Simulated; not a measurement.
Values are calculated unless marked as measured or tabulated.
Problem. These are the eigenvalues of the occupied orbitals of an atom or ion with whole-number occupations (hartree). Code: a radial shooting solver on a logarithmic mesh with Libxc functionals. Model: scalar-relativistic Kohn-Sham, PBE, spin-unpolarised, spherical densities, point nucleus.

1s: -4993.177
2s: -957.9111
2p: -775.4453
3s: -247.5909
3p: -197.7428
3d: -159.0136
4s: -66.28153
4p: -50.06314
4d: -35.31678
4f: -20.21466
5s: -16.07174
5p: -10.91387
5d: -5.91886
6s: -3.27726
6p: -2.02884
5f: -1.37232
7s: -0.94733

Which element is it, and in what charge state? The configuration may be excited.

Solution. Z = 98, californium, charge +3: Cf3+ in [Hg] 5f9 6p5 7s1. The list shows which subshells hold electrons but not how many an open one holds; the 1s level, -4993.2 hartree, gives Z - s = 99.9 by -(Z - s)^2/2, which with screening and relativity narrows Z to a few neighbours, and the depths of the outer levels then fix element, charge and occupations together.

The calculation behind this took 0.27 s (wall time) on one thread (processor not recorded).
